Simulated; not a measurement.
Mulliken charges of `C=C[SiH2][O]` radical from r2SCAN/def2-TZVPP (PBE0-D4/def2-TZVP geometry).

```csv
atom,x (Å),y (Å),z (Å),charge (e)
C1,0.067,1.433,-0.589,-0.111
C2,0.249,0.120,-0.706,-0.229
Si3,-0.122,-1.018,0.706,0.584
O4,-1.178,-2.239,0.333,-0.333
H5,0.287,2.125,-1.396,0.085
H6,-0.312,1.875,0.329,0.084
H7,0.623,-0.281,-1.646,0.074
H8,1.049,-1.868,1.091,-0.058
H9,-0.574,-0.195,1.860,-0.097
```

Problem. By hand: the dipole of these point charges (1 e Å = 4.8032 D).

Solution. Σ q r = (0.296, 0.409, 0.072) e Å, of length 0.510 e Å = 2.45 D.

Problem. How does the dipole of the full density compare? (Best estimate.)

Solution. Computed: (0.264, 0.434, -0.070) e Å, 2.46 D; the point charges give 1.00 times that, at 17° from its direction.

Point charges leave out the atoms' own dipoles, such as those of lone pairs, and Mulliken's split depends on the basis, so the close match here is no proof of good charges.

Wall times of runs on this molecule (9 atoms): PBE0-D4/def2-TZVPP single point, 8.5 s; PBE0-D4/def2-TZVP vibrational analysis, 92 s; PBE0-D4/def2-TZVP relaxation, 1.7 min. They ran on 4 threads of Arm Neoverse V1. The hosts were shared, and the program was a development build.
